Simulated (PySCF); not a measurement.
# Steps of a relaxation of At(CH3)I2

At(CH3)I2 (singlet). PySCF 2.14.0, RKS BP86, At def2-SVP with ECP60, C def2-SVP, H def2-SVP, I def2-SVP with ECP28; non-relativistic Hamiltonian with scalar-relativistic core potentials where named; density fitting; no spin-orbit coupling. Origin of the start: template. Columns: position (Å) and force (eV/Å). Energies are counted from the last step; some of the 17 steps are shown. Forces carry noise of the integration grid, about 0.01 to 0.03 eV/Å.

Run from Python with OMP_NUM_THREADS=2. Where DIIS fails, smearing, a level shift and second-order steps follow.
It took 92 s on 2 threads of Arm Neoverse V2, with other jobs on the host, from the converged density of the start.

```xyz
7
step 0  E = 2.631 eV
At    0.6051    0.0000    0.5134     1.11    0.00    1.61
C     2.6582    0.0000   -0.2342     1.96    0.00   -0.14
H     2.6480    0.0000   -1.3241    -0.32    0.00   -0.55
H     3.1754    0.8900    0.1243     0.27    0.45    0.27
H     3.1754   -0.8900    0.1243     0.27   -0.45    0.27
I    -0.6620    2.1947   -0.4094    -1.64    3.80   -0.73
I    -0.6620   -2.1947   -0.4094    -1.64   -3.80   -0.73
```

```xyz
7
step 5  E = 0.362 eV
At    0.4018    0.0000    0.0368    -0.14    0.00   -0.29
C     2.7681    0.0000   -0.2772    -0.21    0.00   -0.07
H     2.8655    0.0000   -1.3794     0.07    0.00    0.14
H     3.1553    0.9215    0.2003    -0.16   -0.06   -0.02
H     3.1553   -0.9215    0.2003    -0.16    0.06   -0.02
I    -0.7040    2.9260   -0.1980     0.30   -0.33    0.13
I    -0.7040   -2.9260   -0.1980     0.30    0.33    0.13
```

```xyz
7
step 11  E = 0.005 eV
At    0.1481    0.0000   -0.2131    -0.07    0.00    0.06
C     2.4422    0.0000   -0.2942    -0.06    0.00    0.06
H     2.7155    0.0000   -1.3608     0.02    0.00   -0.05
H     2.7190    0.9270    0.2348     0.06    0.02    0.01
H     2.7190   -0.9270    0.2348     0.06   -0.02    0.01
I     0.0971    3.0183   -0.1083     0.00    0.02   -0.04
I     0.0971   -3.0183   -0.1083     0.00   -0.02   -0.04
```

**Question.** Where does the relaxation end?

**Answer.** It converges at step 16 in Cs:
```xyz
7
step 16  E = 0
At    0.1463    0.0000   -0.1515
C     2.4423    0.0000   -0.2807
H     2.6855    0.0000   -1.3564
H     2.7453    0.9269    0.2367
H     2.7453   -0.9269    0.2367
I     0.0866    3.0215   -0.1499
I     0.0866   -3.0215   -0.1499
```

**Question.** How did the contacts change?

**Answer.** 
| contact | start (Å) | end (Å) |
| --- | --- | --- |
| At1–C2 (CH3) | 2.185 | 2.300 |
| At1–I6 (I) | 2.697 | 3.022 |
| At1–I7 (I) | 2.697 | 3.022 |
